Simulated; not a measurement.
`F[SiH2][CH2][GeH3]` + `N[SiH2]S` → `N[SiH2]S[SiH2]F` + `[CH3][GeH3]`  (ligand exchange at the Si–C bond)

Program: an electronic-structure code. Geometries: PBE0-D4/def2-TZVP. ΔE: electronic, gas phase. CBS: MP2 limit from def2 TZ/QZ plus the TZ coupled-cluster correction, frozen cores. Functionals use def2-TZVPP. For Ge outer-core shells are correlated without core-valence functions, which leaves a few kJ/mol of doubt a bond. Scalar relativity is left out up to krypton. One conformer a species, not always the lowest.

```
             species  PBE0 energy (Eh)
`F[SiH2][CH2][GeH3]`       -2508.25425
          `N[SiH2]S`        -745.21992
   `N[SiH2]S[SiH2]F`       -1135.09077
       `[CH3][GeH3]`       -2118.40908
```

Problem. Work out ΔE.

Solution. ΔE = (-1135.09077) + (-2118.40908) − (-2508.25425) − (-745.21992) = -0.02568 Eh = -67.4 kJ/mol. CCSD(T)/CBS gives -64.2 kJ/mol.

Largest T1 diagnostic among the species: 0.012.

The D4 term adds −3.3 kJ/mol with B3LYP and −1.9 kJ/mol with PBE0; it sums over pairs of atoms, weighted by their polarisabilities, and B3LYP, whose exchange is more repulsive, gets the larger term.

B3LYP here is the variant with VWN-RPA as its local correlation; programs differ in this.

Wall times of runs on species here (8 to 11 atoms): PBE0-D4/def2-TZVPP single point (4 runs), 2.7 to 5.5 s each; PBE0-D4/def2-TZVP vibrational analysis (3 runs), 75 s to 2.2 min each. They ran on 2 to 4 threads of Arm Neoverse V1 (where recorded). Some hosts were shared, and the program was a development build.
